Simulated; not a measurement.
Reactions of C$_{2}$H$_{8}$InN, SMILES `[CH3][In]([CH3])[NH2]`.

Isolated molecules relaxed with PBE0-D4/def2-TZVP; ΔE leaves out vibrations. CCSD(T)/CBS is the MP2 limit (def2-TZVPP, def2-QZVPP) plus CCSD(T) − MP2 in def2-TZVPP, frozen cores. This one scheme is used for every species, atoms too. DFT in def2-TZVPP. No spin–orbit coupling; open shells (•) take unrestricted orbitals. Spin–orbit coupling would lower the free atoms: a little for C; strongly for In. def2 core potentials past Kr. Bonds to Br, In, Y are less sure, by a few kJ/mol each and by 10 to 20 or more in all where they break to atoms, as the def2 sets lack core-valence functions. Scalar relativity is left out up to krypton. One conformer a species, not always the lowest.

```
                                                                                     reaction  B2PLYP (kJ/mol)
                                `[CH3][In]([CH3])[NH2]` + CH₄ → `[CH3][In]([CH3])[CH3]` + NH₃               52
                                 `[CH3][In]([CH3])[NH2]` + H₂O → `[CH3][In]([NH2])[OH]` + CH₄              -65
                      `[CH3][In]([CH3])[NH2]` + `O[SiH3]` → `[CH3][In]([NH2])[O][SiH3]` + CH₄              -89
                                             `[CH3][In]([CH3])[NH2]` → 2 C• + 8 H• + In• + N•             3989
                                 `[CH3][In]([CH3])[NH2]` + H₂O → `[CH3][In]([CH3])[OH]` + NH₃              -31
`[CH3][In]([CH3])[NH2]` + `C[O][Y]([O]C)[O]C` → `C[O][In]([CH3])[NH2]` + `C[O][Y]([CH3])[O]C`              153
                                       `[CH3][In]([CH3])[NH2]` → `[CH3]`• + `[CH3][In][NH2]`•              267
                                 `[CH3][In]([CH3])[NH2]` + HCl → `[CH3][In]([NH2])[Cl]` + CH₄             -162
                                 `[CH3][In]([CH3])[NH2]` + HBr → `[CH3][In]([NH2])[Br]` + CH₄             -179
                  `[CH3][In]([CH3])[NH2]` + `ClC(Br)Br` → `[CH3][In]([NH2])[Br]` + `CC(Cl)Br`             -223
```

Task: Give the CCSD(T)/CBS values in the same order. (Estimate.)

Result: the program gave: 50, -59, -89, 4052, -25, 147, 292, -156, -176, -222 kJ/mol.

Largest T1 diagnostic: 0.017, for `[CH3][In][NH2]`•.

Wall times of runs on species here (2 to 16 atoms): PBE0-D4/def2-TZVPP single point (20 runs), 0.2 to 7 s each on 2 to 4 threads, plus one NVIDIA H100 GPU for 4 of the runs; MP2/def2-QZVPP single point (14 runs), 3.4 to 55 s each on 2 to 4 threads, plus one NVIDIA H100 GPU for 4 of the runs; CCSD(T)/def2-TZVPP single point (20 runs), 0.25 s to 8.8 min each on 2 to 4 threads, plus one NVIDIA H100 GPU for 4 of the runs; PBE0-D4/def2-TZVP vibrational analysis (19 runs), 0.8 s to 6 min each on 2 to 4 threads, plus one NVIDIA H100 GPU for 3 of the runs. They ran on various AMD EPYC, Arm Neoverse and Intel Xeon processors (where recorded). Some hosts and some GPUs were shared with other jobs. The program was a development build.
